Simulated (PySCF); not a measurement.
## `C[Si@H](N)[C@@H]1CCO1`, C4H11NOSi

Molfile (atoms numbered from 1):
```
C4H11NOSi
     RDKit          3D

 18 18  0  0  0  0  0  0  0  0999 V2000
    1.3750    1.4441   -0.0073 C   0  0  0  0  0  0  0  0  0  0  0  0
    1.0809   -0.3956    0.3464 Si  0  0  2  0  0  4  0  0  0  0  0  0
    2.0029   -1.2773   -0.8206 N   0  0  0  0  0  0  0  0  0  0  0  0
   -0.7387   -0.8633    0.0244 C   0  0  2  0  0  0  0  0  0  0  0  0
   -1.4210   -0.2836   -1.2213 C   0  0  0  0  0  0  0  0  0  0  0  0
   -2.2056    0.5689   -0.2266 C   0  0  0  0  0  0  0  0  0  0  0  0
   -1.5894   -0.0670    0.8887 O   0  0  0  0  0  0  0  0  0  0  0  0
    2.3784    1.7424    0.2801 H   0  0  0  0  0  0  0  0  0  0  0  0
    0.6790    2.0586    0.5546 H   0  0  0  0  0  0  0  0  0  0  0  0
    1.2542    1.6779   -1.0613 H   0  0  0  0  0  0  0  0  0  0  0  0
    1.3480   -0.6756    1.7679 H   0  0  0  0  0  0  0  0  0  0  0  0
    1.8609   -2.2707   -0.9111 H   0  0  0  0  0  0  0  0  0  0  0  0
    2.9842   -1.0678   -0.9101 H   0  0  0  0  0  0  0  0  0  0  0  0
   -0.9474   -1.9265    0.1821 H   0  0  0  0  0  0  0  0  0  0  0  0
   -0.7720    0.2642   -1.8990 H   0  0  0  0  0  0  0  0  0  0  0  0
   -2.0230   -0.9909   -1.7880 H   0  0  0  0  0  0  0  0  0  0  0  0
   -3.2912    0.4275   -0.2223 H   0  0  0  0  0  0  0  0  0  0  0  0
   -1.9838    1.6411   -0.2529 H   0  0  0  0  0  0  0  0  0  0  0  0
  1  2  1  0
  2  3  1  0
  2  4  1  0
  4  5  1  0
  5  6  1  0
  6  7  1  0
  7  4  1  0
  1  8  1  0
  1  9  1  0
  1 10  1  0
  2 11  1  1
  3 12  1  0
  3 13  1  0
  4 14  1  1
  5 15  1  0
  5 16  1  0
  6 17  1  0
  6 18  1  0
M  END
```

Computed, not measured: TDDFT wB97X-D/def2-SVPD circular dichroism and optical rotation, one conformer, gas phase in PySCF 2.14.0. Geometry: GFN2-xTB.

The molecule is flexible and this is one conformer; a measurement averages over conformers. States above about 8.5 eV (minus the energy of the highest occupied orbital) lie near or above the ionisation threshold and depend on the basis.

Stereocentres: Si2 S, C4 R.

Problem. What is the specific rotation at 633, 589.3, 546, 436, 405, 365, 355 nm?

Solution. [α] in deg dm⁻¹ (g/mL)⁻¹:
| λ (nm) | origin-invariant length gauge | modified velocity gauge | length gauge (centre of mass) | isotropic polarisability (au) |
| --- | --- | --- | --- | --- |
| 633 | -89.8 | -93.7 | -90.2 | 83.8 |
| 589.3 | -105.8 | -110.4 | -106.4 | 84.1 |
| 546 | -126.7 | -132.1 | -127.3 | 84.4 |
| 436 | -222.0 | -230.9 | -223.1 | 85.9 |
| 405 | -270.5 | -281.1 | -271.8 | 86.5 |
| 365 | -363.1 | -376.7 | -364.8 | 87.7 |
| 355 | -394.3 | -408.9 | -396.2 | 88.0 |

Problem. And for the mirror image at 589.3 nm?

Solution. +105.8 deg dm⁻¹ (g/mL)⁻¹ (origin-invariant length gauge): the same size and the opposite sign.

Problem. What is the molar rotation [Φ] = [α]·M/100 of the geometry above at 589.3 nm?

Solution. With M = 117.22 g/mol, -124.1 deg cm² dmol⁻¹ (origin-invariant length gauge).

The first excitation lies at 6.36 eV (195 nm) with R = -3.9 × 10⁻⁴⁰ esu² cm² (velocity form).

Time and hardware: the PySCF run behind this (18 atoms in its input) took 2.1 min of wall time on one thread of Arm Neoverse V1, with a peak memory of 1 GiB. The host was shared with other jobs.
